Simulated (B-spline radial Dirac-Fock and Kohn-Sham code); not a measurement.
## Sg⁺: photoemission with 412 eV photons

System: Sg⁺, configuration [Rn] 5f14 6d3 7s2 (predicted ground configuration).

Calculated with an atomic code on a B-spline grid, using a relativistic central-field model (Hartree-Slater potential of the initial state, Latter tail, multipole expansion of the photon field, Dirac-Fock thresholds). The asymmetry parameter β is from the dipole term alone. Kinetic energies are from the vacuum level. Open shells are spread statistically over j, without multiplet splitting.

| subshell | electrons | binding (eV) | kinetic (eV) | σ (kb) | β |
| --- | --- | --- | --- | --- | --- |
| 5p3/2 | 4 | 378.3 | 33.72 | 230 | -0.81 |
| 5d3/2 | 4 | 234.3 | 177.7 | 94.3 | -0.46 |
| 5d5/2 | 6 | 213.3 | 198.7 | 167 | -0.75 |
| 5f5/2 | 6 | 46.88 | 365.1 | 170 | -0.41 |
| 5f7/2 | 8 | 43.27 | 368.7 | 251 | -0.27 |
| 6s | 2 | 111.0 | 301.0 | 18.8 | -0.14 |
| 6p1/2 | 2 | 76.81 | 335.2 | 19.6 | 0.48 |
| 6p3/2 | 4 | 50.53 | 361.5 | 45.8 | -0.11 |
| 6d3/2 | 1.2 | 16.09 | 395.9 | 3.59 | -0.75 |
| 6d5/2 | 1.8 | 14.87 | 397.1 | 6.32 | -0.17 |
| 7s | 2 | 15.84 | 396.2 | 2.55 | 0.09 |

Branching ratios of the spin-orbit partners (statistical value in brackets): 5d 1.77 (1.50), 5f 1.48 (1.33), 6p 2.34 (2.00), 6d 1.76 (1.50).

Run: 20 s of CPU time on 1 thread of Intel(R) Xeon(R) Platinum 8488C (shared host), peak memory 0.56 GiB.
